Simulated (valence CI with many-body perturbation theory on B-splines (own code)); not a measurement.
Values are calculated unless marked as measured or tabulated.
## Ts LXXXVI: magnetic and hyperfine properties of the levels

Method: valence CI with perturbative core correlation (CI+MBPT): four valence electrons over a frozen Dirac-Fock core [Ar] 3d10, radial functions for each j: 11 s, 11 p, 9 d, 7 f, 5 g, 2 h, 1 i, with the one-electron correlation potential Σ1, the two-electron term Σ2, the three-electron term Σ3, Breit, model QED; selected CI, second order for the rest (own B-spline code, finite nucleus).

The last digits are not significant, and no measured levels were compared; by estimate large intervals hold to a few tenths of a per cent, small ones and those within an open d or f shell to about a per cent. The start configuration was taken from a lighter ion of the sequence.

A/g_I is the dipole constant over the nuclear g factor μ/I (μ in nuclear magnetons, uniformly magnetised nucleus), B/Q the quadrupole constant per barn. Both hold the static response of the core; the bare values leave it out. Large factors of s and p1/2 electrons are usually good to 5 to 10 %; those of open d and f shells near neutrality can be off by tens of per cent, and small factors of p3/2, d and f electrons come from cancelling terms and can be off by a factor of two or in sign, in half-filled shells by more. B is blank for J = 1/2, where it vanishes, and for nearly pure S terms. Energies count from the lowest level. Levels with J = 0 are left out.

Levels are named by their leading jj configuration (3d3/2^4 stands for four electrons in 3d with j = 3/2), which in mixed levels can hold well under half, so a name can repeat and another be missing. Letters in brackets count levels of one name in rising energy.

```csv
Level,E (eV),g,A/g_I (MHz),A/g_I bare,B/Q (MHz/b),B/Q bare
(4s^2 4p1/2 4p3/2) J=1,1241.6,1.487,-3200000,-3140000,450000,441000
(4s^2 4p1/2 4p3/2) J=2,1248.5,1.150,3910000,3820000,875000,856000
(4s 4p1/2^2 4p3/2) J=2,1462.6,1.490,7850000,7650000,880000,862000
(4s 4p1/2^2 4p3/2) J=1,1488.0,1.125,-6980000,-6830000,472000,462000
(4s^2 4p1/2 4d3/2) J=2,1556.3,0.747,3790000,3710000,189000,187000
(4s^2 4p1/2 4d3/2) J=1,1593.3,0.835,-3570000,-3480000,95400,94100
(4s 4p1/2^2 4d3/2) J=1,1779.9,0.473,-7380000,-7200000,86600,85500
(4s^2 4p1/2 4d5/2) J=2,1787.1,1.277,-2310000,-2250000,120000,116000
(4s 4p1/2^2 4d3/2) J=2,1788.1,1.094,7730000,7540000,171000,169000
(4s^2 4p1/2 4d5/2) J=3,1789.9,1.096,2480000,2430000,134000,130000
(4s 4p1/2^2 4d5/2) J=3,2006.0,1.321,5070000,4950000,131000,127000
(4s 4p1/2^2 4d5/2) J=2,2021.1,1.041,-4960000,-4840000,108000,104000
(4s^2 4p1/2 4f5/2) J=3,2113.7,0.809,2460000,2410000,50800,44500
(4s^2 4p1/2 4f5/2) J=2,2127.5,0.875,-2390000,-2330000,28700,24100
(4s^2 4p1/2 4f7/2) J=3,2190.8,1.191,-1730000,-1690000,39000,29300
(4s^2 4p1/2 4f7/2) J=4,2191.9,1.069,1840000,1800000,36500,25700
(4s 4p1/2^2 4f5/2) J=2,2338.0,0.647,-5030000,-4900000,20600,16000
(4s 4p1/2^2 4f5/2) J=3,2341.7,1.042,5060000,4940000,28400,22600
(4s 4p1/2^2 4f7/2) J=4,2411.3,1.239,3830000,3740000,20500,10100
(4s 4p1/2^2 4f7/2) J=3,2419.3,1.013,-3740000,-3640000,19000,9660
(4s^2 4p3/2^2) J=2,2497.3,1.315,356000,342000,29900,29300
(4s 4p1/2 4p3/2^2) J=2 [a],2692.9,1.545,4000000,3890000,84400,82700
(4s 4p1/2 4p3/2^2) J=3,2711.3,1.313,7680000,7490000,11300,11300
(4s 4p1/2 4p3/2^2) J=1 [a],2736.8,1.303,4720000,4600000,-604000,-591000
(4s 4p1/2 4p3/2^2) J=2 [b],2737.2,1.084,548000,529000,-42800,-42100
(4s 4p1/2 4p3/2^2) J=1 [b],2740.4,1.321,6950000,6780000,523000,512000
(4s^2 4p3/2 4d3/2) J=2,2828.9,1.047,166000,162000,-16700,-16400
(4s^2 4p3/2 4d3/2) J=3,2831.7,1.060,323000,315000,1060000,1030000
(4s^2 4p3/2 4d3/2) J=1,2833.3,1.072,368000,358000,-430000,-421000
(4p1/2^2 4p3/2^2) J=2,2957.6,1.303,572000,546000,30800,30200
(4s 4p1/2 4p3/2 4d3/2) J=1 [a],3003.3,1.086,2460000,2400000,-413000,-405000
(4s 4p1/2 4p3/2 4d3/2) J=2 [a],3004.2,1.052,2090000,2040000,-116000,-114000
(4s 4p1/2 4p3/2 4d3/2) J=3 [a],3009.9,1.101,4370000,4260000,421000,413000
(4s^2 4p3/2 4d5/2) J=4,3021.5,1.235,174000,169000,1060000,1040000
```

Time and hardware: the run behind this took 4.7 min on one thread of AMD EPYC 7R43 (Zen 3). The host was shared with other jobs, which can slow a run.
